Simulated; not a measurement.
The numbers below are computed, except where a source is named.
Task: Ionisation of the thorium ion Th+, [Rn] 6d1 7s2, to Th2+, [Rn] 5f1 6d1, under several functionals. Scalar-relativistic Kohn-Sham, spin-polarised, spherical densities, point nucleus; open shells are filled with parallel spins first (spin-orbit coupling, left out, can overturn this in heavy ions); a radial shooting solver on a logarithmic mesh with Libxc functionals. The NIST Atomic Spectra Database gives 12.1 eV (measured). Rank these functionals by the error of their Delta-SCF ionisation energy: XLYP; PBE; AM05; revPBE; Wu-Cohen GGA; exchange-only B88; PW91.

Result: From best to worst: XLYP 11.997 eV (-0.103); PW91 11.758 eV (-0.342); PBE 11.711 eV (-0.389); Wu-Cohen GGA 11.656 eV (-0.444); AM05 11.591 eV (-0.509); revPBE 11.548 eV (-0.552); exchange-only B88 11.495 eV (-0.605). Open shells are spherical and high-spin; term and fine-structure splittings are not resolved. Spin-orbit splitting is averaged out at the scalar-relativistic level.

Cost: 14 timed runs behind this took 0.38 to 0.42 s of wall time each (median 0.4 s), on one thread (processor not recorded).
